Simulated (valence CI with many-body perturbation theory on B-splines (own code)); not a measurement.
# E1 transitions of Th⁹⁺

Calculated by relativistic CI+MBPT: three valence electrons over a frozen Dirac-Fock core [Xe] 4f14 5d10, radial functions for each j: 8 s, 8 p, 9 d, 9 f, 6 g, 3 h, 2 i, with the one-electron correlation potential Σ1, the two-electron term Σ2, the three-electron term Σ3, Breit, model QED; selected CI, second order for the rest, scaled by the run's own slope (own B-spline code, finite nucleus).

No measured spectrum was set against this ion. As an estimate, levels hold to about 250 cm⁻¹ or 0.2 % of their energy and the worst to 1 %, as in measured heavy ions of charge 2 to 7; those with d or f electrons hold less well. The list stops below the first excitations out of the core.

Lines 101 to 150 of 203 in falling wavelength, among levels below 59.372 eV, chosen from the strongest by gf and those to the six lowest levels. Wavelengths and rates use the calculated energies, so an error of 600 cm⁻¹ moves a line at 62.67 nm by 0.38 % and its rate by three times that or more. Electric multipoles are in the length gauge, E1 and E2 with the static RPA response of the core. Weak lines are less certain than strong ones. Lines between different terms over intervals too small for the method are left out, as are lines whose strength nearly cancels. The highest levels of a list are the least certain.

Levels are named by their leading jj configuration (3d3/2^4 stands for four electrons in 3d with j = 3/2), which in mixed levels can hold well under half, so a name can repeat and another be missing. Letters in brackets count levels of one name in rising energy.

```
λ vac (nm)                       Upper                       Lower   A (s⁻¹)  S (a.u.)
     62.67  (6s 6p1/2 6d3/2) J=3/2 [b]          (6s^2 6d3/2) J=3/2  1.11e+08  5.38e-02
     62.65      (6s 6p1/2 6d3/2) J=1/2          (6s^2 6d3/2) J=3/2  5.37e+08  1.30e-01
     61.95  (6s 6p1/2 6d5/2) J=5/2 [b]  (5f5/2 6s 6p1/2) J=5/2 [b]  6.58e+07  4.63e-02
     61.87  (6s 6p1/2 6d5/2) J=5/2 [b]  (5f7/2 6s 6p1/2) J=7/2 [b]  1.28e+09  8.99e-01
     61.78          (6s^2 6d5/2) J=5/2          (5f7/2 6s^2) J=7/2  6.90e+08  4.82e-01
     61.62  (6s 6p1/2 6d5/2) J=5/2 [a]  (5f5/2 6s 6p1/2) J=5/2 [a]  5.00e+07  3.46e-02
     61.51  (6s 6p1/2 6p3/2) J=3/2 [b]          (6s^2 6p3/2) J=3/2  1.00e+09  4.60e-01
     61.48      (6s 6p1/2 6d5/2) J=3/2          (6s 6p3/2^2) J=5/2  1.13e+09  5.18e-01
     61.27      (6s 6p1/2 6d5/2) J=7/2  (5f7/2 6s 6p1/2) J=7/2 [a]  4.07e+07  3.70e-02
     61.26      (6s 6p1/2 6d5/2) J=3/2          (6s^2 6d3/2) J=3/2  3.21e+07  1.46e-02
     60.75      (6s 6p1/2 6d5/2) J=7/2          (6s 6p3/2^2) J=5/2  4.03e+08  3.57e-01
     60.60  (6s 6p1/2 6d3/2) J=3/2 [b]  (5f5/2 6s 6p1/2) J=5/2 [a]  8.66e+06  3.80e-03
     59.96  (6s 6p1/2 6d5/2) J=5/2 [b]  (5f7/2 6s 6p1/2) J=7/2 [a]  9.92e+07  6.33e-02
     59.64          (6s^2 6d5/2) J=5/2          (5f5/2 6s^2) J=5/2  6.17e+08  3.88e-01
     59.46  (6s 6p1/2 6d5/2) J=5/2 [b]          (6s 6p3/2^2) J=5/2  5.83e+08  3.63e-01
     59.27      (6s 6p1/2 6d5/2) J=3/2  (5f5/2 6s 6p1/2) J=5/2 [a]  1.84e+08  7.55e-02
     59.25  (6s 6p1/2 6d5/2) J=5/2 [b]          (6s^2 6d3/2) J=3/2  1.11e+08  6.86e-02
     59.22      (6s 6p1/2 6p3/2) J=1/2          (6s^2 6p3/2) J=3/2  1.56e+09  3.20e-01
     57.59       (6p1/2^2 6p3/2) J=3/2      (6s 6p1/2 6p3/2) J=5/2  4.19e+09  1.58e+00
     57.39  (6s 6p1/2 6d5/2) J=5/2 [b]  (5f5/2 6s 6p1/2) J=5/2 [a]  4.92e+07  2.76e-02
     56.47          (6s 6p3/2^2) J=3/2          (5f5/2 6s^2) J=5/2  2.34e+08  8.33e-02
     53.44       (6p1/2^2 6p3/2) J=3/2  (6s 6p1/2 6p3/2) J=3/2 [a]  1.31e+09  3.95e-01
     52.76  (6s 6p1/2 6d3/2) J=3/2 [a]      (6s 6p1/2 6p3/2) J=1/2  6.36e+07  1.84e-02
     51.06  (6s 6p1/2 6d3/2) J=3/2 [a]  (6s 6p1/2 6p3/2) J=3/2 [b]  1.07e+09  2.82e-01
     49.21      (6s 6p1/2 6d3/2) J=5/2  (6s 6p1/2 6p3/2) J=3/2 [b]  3.55e+07  1.25e-02
     47.03  (6s 6p1/2 6d3/2) J=3/2 [b]      (6s 6p1/2 6p3/2) J=1/2  2.08e+07  4.26e-03
     47.01      (6s 6p1/2 6d3/2) J=1/2      (6s 6p1/2 6p3/2) J=1/2  7.75e+08  7.95e-02
     46.97  (5f5/2 6s 6p3/2) J=7/2 [a]          (5f7/2 6s^2) J=7/2  3.32e+08  1.36e-01
     46.81  (6s 6p1/2 6d3/2) J=3/2 [a]      (6s 6p1/2 6p3/2) J=5/2  6.95e+08  1.41e-01
     46.59  (5f7/2 6s 6p3/2) J=9/2 [a]          (5f7/2 6s^2) J=7/2  5.00e+06  2.50e-03
     46.25  (6s 6p1/2 6d5/2) J=5/2 [a]  (6s 6p1/2 6p3/2) J=3/2 [b]  5.57e+08  1.63e-01
     46.22      (6s 6p1/2 6d5/2) J=3/2      (6s 6p1/2 6p3/2) J=1/2  6.95e+08  1.35e-01
     46.19  (5f5/2 6s 6p1/2) J=5/2 [a]          (6s^2 6p3/2) J=3/2  8.12e+07  2.37e-02
     45.72  (5f5/2 6s 6p3/2) J=7/2 [a]          (5f5/2 6s^2) J=5/2  1.46e+07  5.53e-03
     45.68  (6s 6p1/2 6p3/2) J=3/2 [a]          (6s^2 6p1/2) J=1/2  7.76e+07  1.46e-02
     45.67  (6s 6p1/2 6d3/2) J=3/2 [b]  (6s 6p1/2 6p3/2) J=3/2 [b]  1.22e+09  2.29e-01
     45.66      (6s 6p1/2 6d3/2) J=1/2  (6s 6p1/2 6p3/2) J=3/2 [b]  2.60e+08  2.44e-02
     45.25      (6s 6p1/2 6d3/2) J=5/2      (6s 6p1/2 6p3/2) J=5/2  1.31e+09  3.59e-01
     45.22  (5f5/2 6s 6p3/2) J=5/2 [a]          (5f5/2 6s^2) J=5/2  6.36e+08  1.74e-01
     45.05          (6s^2 6d3/2) J=3/2          (6s^2 6p3/2) J=3/2  5.23e+08  9.44e-02
     44.93          (6s 6p3/2^2) J=5/2          (6s^2 6p3/2) J=3/2  3.95e+07  1.06e-02
     44.92      (6s 6p1/2 6d5/2) J=3/2  (6s 6p1/2 6p3/2) J=3/2 [b]  8.22e+08  1.47e-01
     44.74  (5f7/2 6s 6p3/2) J=7/2 [a]          (5f7/2 6s^2) J=7/2  8.07e+08  2.85e-01
     44.48  (5f5/2 6s 6p3/2) J=3/2 [a]          (5f5/2 6s^2) J=5/2  1.88e+08  3.26e-02
     44.03  (6s 6p1/2 6d3/2) J=3/2 [a]  (6s 6p1/2 6p3/2) J=3/2 [a]  3.87e+08  6.53e-02
     44.01  (5f7/2 6s 6p3/2) J=5/2 [a]          (5f7/2 6s^2) J=7/2  6.48e+08  1.64e-01
     43.83  (6s 6p1/2 6d5/2) J=5/2 [b]  (6s 6p1/2 6p3/2) J=3/2 [b]  3.39e+09  8.45e-01
     43.61  (5f7/2 6s 6p3/2) J=7/2 [a]          (5f5/2 6s^2) J=5/2  6.27e+07  2.05e-02
     43.60  (5f5/2 6s 6p1/2) J=5/2 [b]          (6s^2 6p3/2) J=3/2  3.01e+09  7.38e-01
     43.08      (5f5/2 6s 6p3/2) J=9/2          (5f7/2 6s^2) J=7/2  3.00e+08  1.18e-01
```

Run time: the run behind this took 3.3 min of wall time on one thread of Intel Xeon at 2.3 GHz. The host was shared with other jobs, which can slow a run.
